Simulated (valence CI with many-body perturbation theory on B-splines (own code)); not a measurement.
**Missing levels of Rn XLVII**

Computed by relativistic CI+MBPT: four valence electrons over a frozen Dirac-Fock core [Kr], a basis of 9 s, 9 p, 10 d, 8 f, 5 g, 3 h, 1 i functions for each j, with the one-electron correlation potential Σ1 (screened to all orders), the two-electron term Σ2, the three-electron term Σ3, Breit, model QED; selected single and double excitations, second order for the rest (own B-spline code, finite nucleus).

The last digits are not significant, and no measured levels were compared; by estimate large intervals hold to a few tenths of a per cent, small ones and those within an open d or f shell to about a per cent. The list stops below the first excitations out of the core. Only levels of the ground parity were solved; by the run's estimate the other parity begins above the list, which can be wrong where configurations are misplaced.

| Level | E (cm⁻¹) |
| --- | --- |
| (4d3/2^4) J=0 | 0 |
| (4d3/2^3 4d5/2) J=1 | ? |
| (4d3/2^3 4d5/2) J=4 | 342460 |
| (4d3/2^3 4d5/2) J=2 | 352590 |
| (4d3/2^3 4d5/2) J=3 | ? |
| (4d3/2^2 4d5/2^2) J=0 [a] | 620170 |
| (4d3/2^2 4d5/2^2) J=2 [a] | 620560 |
| (4d3/2^2 4d5/2^2) J=4 [a] | ? |
| (4d3/2^2 4d5/2^2) J=3 [a] | ? |
| (4d3/2^2 4d5/2^2) J=5 | 656600 |
| (4d3/2^2 4d5/2^2) J=6 | 670800 |
| (4d3/2^2 4d5/2^2) J=1 | 673320 |
| (4d3/2^2 4d5/2^2) J=3 [b] | 685320 |
| (4d3/2^2 4d5/2^2) J=4 [b] | 690270 |
| (4d3/2^2 4d5/2^2) J=2 [b] | 695300 |
| (4d3/2^2 4d5/2^2) J=2 [c] | ? |
| (4d3/2^2 4d5/2^2) J=4 [c] | 762210 |
| (4d3/2^2 4d5/2^2) J=2 [d] | ? |
| (4d3/2^2 4d5/2^2) J=0 [b] | 873640 |
| (4d3/2 4d5/2^3) J=4 [a] | 962250 |

Levels are named by their leading jj configuration (3d3/2^4 stands for four electrons in 3d with j = 3/2), which in mixed levels can hold well under half, so a name can repeat and another be missing. Letters in brackets count levels of one name in rising energy.

(1) The levels stand in rising order. What does the calculation give for the missing energies?

Results:

(1) (4d3/2^3 4d5/2) J=1 292770; (4d3/2^3 4d5/2) J=3 364730; (4d3/2^2 4d5/2^2) J=4 [a] 634070; (4d3/2^2 4d5/2^2) J=3 [a] 638930; (4d3/2^2 4d5/2^2) J=2 [c] 743670; (4d3/2^2 4d5/2^2) J=2 [d] 810170.

The calculation behind this needed 2.3 min of wall time on one thread of Arm Neoverse V1. The host was shared with other jobs.
